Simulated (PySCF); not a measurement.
**Dipole response of Ra²⁺ (radium, charge +2)**

[Rn], closed-shell 1S. All numbers are calculated (PySCF 2.14, scalar relativity by spin-free X2C-1e, in aug-cc-pVTZ-X2C (10s9p7d4f, 100 functions)). Coupled (time-dependent) response in atomic units; α is the mean over directions.

```
 method  mean α (bohr³)  C₆ (like pair)  S(−4)
r2SCAN0           13.33           116.3  20.18
```

S(−4) is the Cauchy moment in α(ω) = α(0) + S(−4) ω² + …

α(iu) at r2SCAN0:

```csv
u (hartree),α(iu) (bohr³)
0,13.33
0.0500,13.28
0.100,13.13
0.200,12.57
0.300,11.75
0.500,9.777
0.750,7.463
1.00,5.698
1.50,3.539
2.00,2.405
3.00,1.332
5.00,0.5866
```

A single London oscillator, α(iu) = α/(1 + u²/ω²), gives C₆ = (3/4) ω α². Matching the computed C₆ needs ω = 4 × 116.3 / (3 × 13.33²) = 0.873 hartree.

For an ion, C₆ is the dispersion term alone; charge-induced terms of lower order in 1/R come first.

Spin-orbit coupling, which splits the p, d and f shells strongly at this Z, is absent.
